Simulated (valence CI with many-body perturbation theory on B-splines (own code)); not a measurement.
Rn⁴⁶⁺: key properties

Calculated by configuration interaction combined with many-body perturbation theory (CI+MBPT): four valence electrons over a frozen Dirac-Fock core [Kr], radial functions for each j: 9 s, 9 p, 10 d, 8 f, 5 g, 3 h, 1 i, with the one-electron correlation potential Σ1 (screened to all orders), the two-electron term Σ2, the three-electron term Σ3, Breit, model QED; selected single and double excitations, second order for the rest (own B-spline code, finite nucleus).

No measured spectrum was set against this ion. As an estimate, large intervals hold to a few tenths of a per cent, small ones and those within an open d or f shell to about a per cent. The list stops below the first excitations out of the core. Only levels of the ground parity were solved; by the run's estimate the other parity begins above the list, which can be wrong where configurations are misplaced.

Levels are named by their leading jj configuration (3d3/2^4 stands for four electrons in 3d with j = 3/2), which in mixed levels can hold well under half, so a name can repeat and another be missing.

Rates and lifetimes use the calculated energies. Strong lines usually hold to 10 to 20 %, long lifetimes can be off by a factor of two.

(1) What is the ground level?

(2) Name the longest-lived excited levels whose lifetime is computed, and their main decay.

(3) What is the ionisation energy?

(4) How well does LS coupling describe the low levels?

Results:

(1) (4d3/2^4) J=0, composition 60 % 4d4 3P + 25 % 4d4 5D + 15 % 4d4 1S.

(2) (4d3/2^3 4d5/2) J=3 at 364730 cm⁻¹ lives 9.73 ms, mostly by M1 to (4d3/2^3 4d5/2) J=4; (4d3/2^2 4d5/2^2) J=6 at 670800 cm⁻¹ lives 7.64 ms, mostly by E2 to (4d3/2^3 4d5/2) J=4. The lifetime of (4d3/2^3 4d5/2) J=4 is too uncertain to give, and may be longer.

(3) 2469.2 eV; NIST lists 2467 ± 4 eV (theoretical).

(4) Among the lowest 20 levels the leading LS term, summed over configurations, holds 48 % on average. For single configurations the figures are 48 % in LS and 98 % in jj coupling. Terms mix most in the J = 4 level at 342460 cm⁻¹, where the leading one holds 28 %.

Cost: the run behind this took 2.3 min on one thread of Arm Neoverse V1. The host was shared with other jobs, which can slow a run.
